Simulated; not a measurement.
Reactions of CH7FOSi2 (`OC(F)[SiH2][SiH3]`).

Computed with an electronic-structure code on PBE0-D4/def2-TZVP structures; ΔE is electronic, products minus reactants. CCSD(T)/CBS is the MP2 limit (def2-TZVPP, def2-QZVPP) plus CCSD(T) − MP2 in def2-TZVPP, frozen cores. DFT in def2-TZVPP. For Ge outer-core shells are correlated without core-valence functions, which leaves a few kJ/mol of doubt a bond. Scalar relativity is left out up to krypton. One conformer a species, not always the lowest.

```
                                                                                           reaction  HF/CBS(def2) (kJ/mol)  PBE-D4 (kJ/mol)  ωB97X-V (kJ/mol)  CCSD(T)/CBS(def2) (kJ/mol)
`OC(F)[SiH2][SiH3]` + `[SiH3][SiH2][SiH2][GeH3]` → `[SiH3][SiH2][SiH2][SiH2][GeH3]` + `OC(F)[SiH3]`                     -2               -8                -7                          -9
                                        `OC(F)[SiH2][SiH3]` + `C=CF` → `F[SiH2][SiH3]` + `C=CC(O)F`                   -221             -181              -197                        -209
                              `OC(F)[SiH2][SiH3]` + `B[SiH2]CF` → `B[SiH2][SiH2][SiH3]` + `OC(F)CF`                    -53              -67               -59                         -60
                              `OC(F)[SiH2][SiH3]` + `COB[SiH3]` → `[SiH3]BO[SiH3]` + `C[SiH2]C(O)F`                   -190             -144              -165                        -174
                  `OC(F)[SiH2][SiH3]` + `O[Si](Cl)(Cl)Cl` → `[SiH3]O[Si](Cl)(Cl)Cl` + `OC(F)[SiH3]`                   -135              -75              -101                        -104
                                  `OC(F)[SiH2][SiH3]` + `CNB(F)S` → `OC(F)[SiH2]S` + `CNB(F)[SiH3]`                     22                9                12                          11
                            `OC(F)[SiH2][SiH3]` + `O[SiH](F)S` → `O[SiH](S)[SiH2][SiH3]` + `OC(F)F`                    147              116               132                         143
             `OC(F)[SiH2][SiH3]` + `[OH][Al]([SH])[Cl]` → `[SiH3][O][Al]([SH])[Cl]` + `OC(F)[SiH3]`                   -141              -77              -103                        -106
```

Largest T1 diagnostic: 0.014, for `COB[SiH3]`.

Wall-clock times of runs on species here (6 to 17 atoms): PBE-D4/def2-TZVPP single point (23 runs), 1.1 to 4.1 s each on 2 to 8 threads, plus one NVIDIA H100 GPU for 2 of the runs; wB97X-V/def2-TZVPP single point (23 runs), 2.3 to 13 s each on 2 to 8 threads, plus one NVIDIA H100 GPU for 2 of the runs; PBE0-D4/def2-TZVP relaxation (23 runs), 8 s to 2 min each on 2 to 8 threads, plus one NVIDIA H100 GPU for 2 of the runs; PBE0-D4/def2-TZVP vibrational analysis (15 runs), 30 s to 3.1 min each on 2 to 8 threads. They ran on various AMD EPYC, Arm Neoverse and Intel Xeon processors (where recorded). Some hosts and some GPUs were shared, so the times are rough. The program was a development build.
